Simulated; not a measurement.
Reactions of FH3MgOSi, SMILES `[F][Mg][O][SiH3]`.

Gas-phase electronic energies from the program, PBE0-D4/def2-TZVP geometries. CBS: MP2 limit from def2 TZ/QZ plus the TZ coupled-cluster correction, frozen cores. This one scheme is used for every species. Functionals use def2-TZVPP. For Ge, Mg outer-core shells are correlated without core-valence functions, which leaves a few kJ/mol of doubt a bond. Scalar relativity is left out up to krypton. One conformer a species, not always the lowest.

```csv
reaction,CCSD(T)/CBS(def2) (eV)
`[F][Mg][O][SiH3]` + H–F → `[F][Mg][F]` + silanol,-0.18
`[F][Mg][O][SiH3]` + silanol → `[SiH3][O][Mg][O][SiH3]` + H–F,?
`[F][Mg][O][SiH3]` + `CC(C)CS` → `C[CH](C)[Mg][F]` + `[SiH3]OCS`,2.66
`[F][Mg][O][SiH3]` + `C[SiH](F)F` → `[CH3][Mg][F]` + `F[SiH](F)O[SiH3]`,?
`[F][Mg][O][SiH3]` + `OCS` → `[SiH3]OCS` + `[OH][Mg][F]`,0.35
`[F][Mg][O][SiH3]` + `CS[Si]S` → `C[S][Mg][O][SiH3]` + `F[Si]S`,0.12
`[F][Mg][O][SiH3]` + `NC(=O)S` → `O=C(S)N[SiH3]` + `[OH][Mg][F]`,?
`[F][Mg][O][SiH3]` + `CBS` → `CBS[SiH3]` + `[OH][Mg][F]`,0.73
`[F][Mg][O][SiH3]` + H₂O → `[OH][Mg][F]` + silanol,0.42
`[F][Mg][O][SiH3]` + `[OH][GeH]` → `[SiH3][O][GeH]` + `[OH][Mg][F]`,0.31
```

Problem. Fill in the missing values. (Best estimate.)

Solution. The calculation gave: `[F][Mg][O][SiH3]` + silanol → `[SiH3][O][Mg][O][SiH3]` + H–F: +0.15 eV; `[F][Mg][O][SiH3]` + `C[SiH](F)F` → `[CH3][Mg][F]` + `F[SiH](F)O[SiH3]`: +0.35 eV; `[F][Mg][O][SiH3]` + `NC(=O)S` → `O=C(S)N[SiH3]` + `[OH][Mg][F]`: +0.69 eV.

Largest T1 diagnostic: 0.016, for `[OH][GeH]`.

Wall-clock times of runs on species here (2 to 15 atoms): PBE0-D4/def2-TZVPP single point (23 runs), 0.15 to 17 s each on 2 to 4 threads, plus one NVIDIA H100 GPU for one of the runs; PBE0-D4/def2-TZVP vibrational analysis (20 runs), 0.8 s to 3.4 min each on 2 to 4 threads, plus one NVIDIA H100 GPU for one of the runs. They ran on various AMD EPYC, Arm Neoverse and Intel Xeon processors (where recorded). Some hosts and some GPUs were shared, so the times are rough. The program was a development build.
